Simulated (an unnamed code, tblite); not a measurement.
Removing and adding an electron: InCl2(OiPr) (C3H7Cl2InO). The state is a singlet with charge 0. Geometry: PBE0-D4/def2-SVP. The unnamed code, gas phase; energy differences of separate SCF runs; the oxidised species was run as a doublet alone; the reduced species was run as a doublet alone.

```tsv
atom	x (Å)	y (Å)	z (Å)
In1	2.5471	0.0240	0.1234
Cl2	2.8633	-1.6818	1.6871
Cl3	4.3605	1.3399	-0.4842
O4	0.7924	0.3476	-0.7353
C5	-0.3987	-0.2750	-0.2866
C6	-1.4977	0.1550	-1.2413
C7	-0.7054	0.0956	1.1553
H8	-0.2978	-1.3782	-0.3471
H9	-1.6307	1.2470	-1.1974
H10	-2.4535	-0.3277	-0.9866
H11	-1.2315	-0.1152	-2.2729
H12	0.0893	-0.2640	1.8317
H13	-0.7886	1.1894	1.2567
H14	-1.6489	-0.3569	1.4972
```

In the def2 sets In takes a core potential; there is no spin–orbit coupling. The xTB rows come from tblite. B3LYP takes the VWN-RPA correlation. HOMO above LUMO, or a gap near zero within one spin, warns that the state may not be the lowest or that an electron is smeared out.

```json
{"level": "PBE-D4/def2-TZVP", "−HOMO (eV)": "6.67", "vertical IE (eV)": "9.56", "−LUMO (eV)": "3.47", "vertical EA (eV)": "–", "HOMO–LUMO gap (eV)": "3.20", "IE − EA (eV)": "–", "remarks": "gap within one spin near zero (+1 doublet)"}
{"level": "B3LYP-D4/def2-TZVP", "−HOMO (eV)": "7.93", "vertical IE (eV)": "9.96", "−LUMO (eV)": "2.92", "vertical EA (eV)": "–", "HOMO–LUMO gap (eV)": "5.01", "IE − EA (eV)": "–", "remarks": "–"}
{"level": "PBE0-D4/def2-TZVP", "−HOMO (eV)": "8.14", "vertical IE (eV)": "9.91", "−LUMO (eV)": "2.61", "vertical EA (eV)": "–", "HOMO–LUMO gap (eV)": "5.53", "IE − EA (eV)": "–", "remarks": "–"}
{"level": "PBE0-D4/def2-TZVPD", "−HOMO (eV)": "8.17", "vertical IE (eV)": "–", "−LUMO (eV)": "2.67", "vertical EA (eV)": "1.11", "HOMO–LUMO gap (eV)": "5.49", "IE − EA (eV)": "–", "remarks": "HOMO above zero (-1 doublet)"}
```

Estimate the rows for GFN1-xTB, GFN2-xTB, PBE-D4/def2-TZVPD, B3LYP-D4/def2-TZVPD.


| level | −HOMO (eV) | vertical IE (eV) | −LUMO (eV) | vertical EA (eV) | HOMO–LUMO gap (eV) | IE − EA (eV) | remarks |
| --- | --- | --- | --- | --- | --- | --- | --- |
| GFN1-xTB | 11.85 | 14.31 | 7.98 | 5.76 | 3.87 | 8.54 | – |
| GFN2-xTB | 11.52 | 13.93 | 8.99 | 6.46 | 2.52 | 7.47 | – |
| PBE-D4/def2-TZVPD | 6.71 | – | 3.53 | 1.21 | 3.17 | – | HOMO above zero (-1 doublet) |
| B3LYP-D4/def2-TZVPD | 7.96 | – | 2.98 | 1.25 | 4.97 | – | HOMO above zero (-1 doublet) |

   A HOMO above zero means that the electron is unbound at that level or that self-interaction error raises the level; the energy of removing that electron tells which. Raw xTB energy differences between charge states are shifted by several eV; the methods need an empirical correction for them.

Time and hardware: timed runs (inputs of 14 atoms) on 2 threads of AMD EPYC 7R13, plus one NVIDIA H100 GPU. Of these: PBE0-D4/def2-TZVP single point in the unnamed code (2 runs), 7 to 7.5 s each on one NVIDIA H100 GPU, with 2 threads; PBE-D4/def2-TZVPD single point in the unnamed code (2 runs), 3.3 to 12 s each on one NVIDIA H100 GPU, with 2 threads; B3LYP-D4/def2-TZVP single point in the unnamed code (2 runs), 9.5 to 10 s each on one NVIDIA H100 GPU, with 2 threads. The hosts and some GPUs were shared, so the times are rough. The unnamed code was a development build.
